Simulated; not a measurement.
`C[SiH]([AlH2])[GaH2]` + `[GeH3][GeH3]` → `C[SiH]([GaH2])[GeH2][GeH3]` + `[AlH3]`  (formal exchange of groups at the Si–Al bond)

Isolated molecules relaxed with PBE0-D4/def2-TZVP; ΔE leaves out vibrations. CCSD(T)/CBS is the MP2 limit (def2-TZVPP, def2-QZVPP) plus CCSD(T) − MP2 in def2-TZVPP, frozen cores. This one scheme is used for every species. DFT in def2-TZVPP. HSE06 is defined as in plane-wave codes. For Ga, Ge outer-core shells are correlated without core-valence functions, which leaves a few kJ/mol of doubt a bond. Scalar relativity is left out up to krypton. One conformer a species, not always the lowest.

CCSD(T)/CBS gives -19.8 kJ/mol.

**Question.** Another level gave -18.2 kJ/mol. Which?
A. CCSD(T)/def2-TZVPP
B. r2SCANh-D4/def2-TZVPP
C. HSE06/def2-TZVPP
D. revPBE/def2-TZVPP

**Answer.** A. CCSD(T)/def2-TZVPP -18.2, r2SCANh-D4 -14.0, revPBE -3.4, HSE06 -7.7 kJ/mol.

**Question.** What do rigid-rotor, harmonic-oscillator terms from PBE0-D4/def2-TZVP frequencies (298.15 K, 1 bar) make of the CCSD(T)/CBS value? (An estimate is asked.)

**Answer.** Computed: ΔZPE = -3.7 kJ/mol, ΔH = -21.8 kJ/mol, ΔS = -6 J/(mol·K), ΔG = -20.0 kJ/mol. Modes under 50 cm⁻¹ make the entropy rough.

Largest T1 diagnostic among the species: 0.013.

From BLYP to BHLYP (50 % exact exchange), in def2-TZVPP and without D4, ΔE moves by −5.2 kJ/mol. In def2-TZVPP, CCSD(T) changes the Hartree–Fock value by −4.0 kJ/mol (the triples alone add −0.6 kJ/mol) and MP2 changes it by −11.9 kJ/mol.

CCSD(T)/CBS has its own doubt, a few kJ/mol and more with outer-core shells, so smaller differences from it don't rank the levels.

Wall-clock times of runs on species here (4 to 16 atoms): PBE0-D4/def2-TZVPP single point (4 runs), 0.35 to 7 s each on 2 to 4 threads, plus one NVIDIA H100 GPU for one of the runs; PBE0-D4/def2-TZVP vibrational analysis (4 runs), 6 s to 3.1 min each on 2 to 4 threads, plus one NVIDIA H100 GPU for one of the runs. They ran on AMD EPYC 7R13 or Arm Neoverse V2 (where recorded). Some hosts and some GPUs were shared, and the program was a development build.
